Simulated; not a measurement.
Trial structure: ZnH2 (intended: bonds Zn1–H2, Zn1–H3), every atom displaced at random, sigma 0.20 A.

```xyz
3

Zn     0.1703     0.1081     0.0224
H      0.1618    -1.6062     0.1980
H     -0.3322     1.4981    -0.2204
```
Charge 0, spin multiplicity 3.

Where does a relaxation with frozen-core CCSD(T)/def2-TZVP, unrestricted take it?

After 13 energy evaluations the energy has fallen by 45.8 kcal/mol and the intended bonds are there. The end point (C2v): minimum.

Final geometry:
Bond lengths (Å): Zn1–H2 1.716, Zn1–H3 1.716; angles (°): H2–Zn1–H3 61.0.

At the end point <S²> of the reference = 2.03. Frozen core orbitals: 5, fewer than the noble-gas cores hold. The multiplicity was held at 3; other spin states were not compared, and one may lie lower. Bonds are judged by distance (1.2 times the sum of covalent radii, 1.32 for bridging hydrogen, 1.5 where pieces are held stiffly; atoms across a flat four-ring of two O, N, S or halogen bridges, and doubly bridged s-block atoms, are not joined).
